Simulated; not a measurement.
Trial structure: SnFCl2, start shape: trigonal planar.

```xyz
4

Sn     0.1156     0.0000     0.0000
F      2.1295     0.0000     0.0000
Cl    -1.1226     2.1446     0.0000
Cl    -1.1226    -2.1446     0.0000
```
Charge 0, spin multiplicity 2.

Question: Where does a relaxation with B3LYP (VWN5)-D3(BJ)/def2-TZVP with def2 ECPs, unrestricted as run take it?

Answer: After 7 energy evaluations the energy has fallen by 0.089 eV and the intended bonds are there, in a shape that is planar with angles of 104°, 104° and 153°. The end point (C2v): first-order saddle, 115i cm⁻¹. The lowest imaginary mode moves mainly F2, Cl3, Cl4, Sn1. The symmetry of the start probably held the run here.
Followed downhill from there, the structure relaxes by a further 0.49 eV and now the bonds are those of the previous point, in a shape that is pyramidal, angles summing to 321° (now against before: Cl–Sn 2.36 against 2.44 Å; sorted bond angles differing by up to 42°). The end point (Cs): minimum.

Final geometry:
```xyz
4

Sn     0.0711     0.0000     0.5134
F      1.8569     0.0000    -0.2282
Cl    -0.9641     1.9340    -0.3524
Cl    -0.9641    -1.9340    -0.3524
```

At the end point <S²> = 0.75. Spin–orbit coupling is left out, which matters for heavy atoms. Bonds are judged by distance (1.2 times the sum of covalent radii, 1.32 for bridging hydrogen, 1.5 where pieces are held stiffly; atoms across a flat four-ring of two O, N, S or halogen bridges, and doubly bridged s-block atoms, are not joined).
